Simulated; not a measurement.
C₁₀H₂F₁₂MoO₆⁻, that is cis-MoO2(hfac)2 with one electron more. Total charge -1; doublet. Geometry r2SCAN-D4/def2-SVP, that of the neutral singlet; atoms count from 1.

```xyz
31

Mo    0.484    0.743    2.007
O     0.304   -0.071    3.468
O     1.116    2.248    2.409
O    -0.370   -0.993    0.858
C    -1.400   -1.041    0.150
C    -1.455   -2.245   -0.802
F    -1.392   -3.384   -0.114
F    -0.396   -2.189   -1.624
F    -2.564   -2.254   -1.545
C    -2.448   -0.096    0.145
C    -2.388    1.012    0.974
C    -3.562    1.994    1.048
F    -4.023    2.050    2.299
F    -4.563    1.623    0.243
F    -3.156    3.211    0.687
O    -1.420    1.358    1.736
H    -3.319   -0.249   -0.489
O     2.185   -0.185    1.437
C     2.703   -0.528    0.319
C     3.947   -1.405    0.502
F     3.625   -2.512    1.171
F     4.869   -0.738    1.198
F     4.476   -1.758   -0.675
C     2.259   -0.196   -0.951
C     1.167    0.684   -1.109
C     0.642    1.001   -2.517
F     0.619    2.316   -2.722
F    -0.615    0.534   -2.617
F     1.378    0.429   -3.474
O     0.526    1.236   -0.187
H     2.771   -0.596   -1.824
```

In the def2 sets Mo takes a core potential; there is no spin–orbit coupling. Single mean-field runs in def2-TZVP are fitted with def2-universal-jkfit.

Q: Estimate the Mulliken populations of the heavy atoms from the PBE0/def2-TZVP orbitals of the program.

A: 
```tsv
atom	charge (e)	spin (α − β)	d electrons
Mo1	1.46	0.08	3.61
O2	-0.53	0.06	–
O3	-0.53	0.05	–
O4	-0.44	0.06	–
C5	0.30	0.20	–
C6	0.44	0.00	–
F7	-0.16	0.00	–
F8	-0.16	0.00	–
F9	-0.17	0.00	–
C10	-0.43	-0.10	–
C11	0.30	0.20	–
C12	0.44	0.00	–
F13	-0.16	0.00	–
F14	-0.17	0.00	–
F15	-0.15	0.00	–
O16	-0.47	0.02	–
O18	-0.47	0.02	–
C19	0.30	0.20	–
C20	0.44	0.00	–
F21	-0.15	0.00	–
F22	-0.16	0.00	–
F23	-0.17	0.00	–
C24	-0.43	-0.10	–
C25	0.30	0.20	–
C26	0.44	0.00	–
F27	-0.16	0.00	–
F28	-0.16	0.00	–
F29	-0.17	0.00	–
O30	-0.44	0.06	–
```
Mulliken values depend strongly on the basis.

Q: Where does the spin sit?

A: Summed by element: Mo 0.08, O 0.27, C 0.61, F 0.02, H 0.01, of 1 unpaired in all. Largest on single atoms: C11 0.20, C5 0.20, C19 0.20.

Q: And the Mayer bond orders between heavy atoms (over 0.3)?

A: Mo1–O2 1.92 (1.68 Å); Mo1–O3 1.92 (1.68 Å); Mo1–O4 0.41 (2.25 Å); Mo1–O16 0.62 (2.02 Å); Mo1–O18 0.61 (2.02 Å); Mo1–O30 0.41 (2.25 Å); O4–C5 1.42 (1.25 Å); C5–C6 1.03 (1.54 Å); C5–C10 1.27 (1.41 Å); C6–F7 1.16 (1.33 Å); C6–F8 1.14 (1.34 Å); C6–F9 1.13 (1.34 Å); C10–C11 1.39 (1.39 Å); C11–C12 1.04 (1.53 Å); C11–O16 1.25 (1.28 Å); C12–F13 1.16 (1.33 Å); C12–F14 1.13 (1.34 Å); C12–F15 1.17 (1.33 Å); O18–C19 1.25 (1.28 Å); C19–C20 1.03 (1.53 Å); C19–C24 1.39 (1.39 Å); C20–F21 1.17 (1.33 Å); C20–F22 1.16 (1.33 Å); C20–F23 1.13 (1.34 Å); C24–C25 1.27 (1.41 Å); C25–C26 1.03 (1.54 Å); C25–O30 1.42 (1.25 Å); C26–F27 1.16 (1.33 Å); C26–F28 1.14 (1.34 Å); C26–F29 1.13 (1.34 Å).
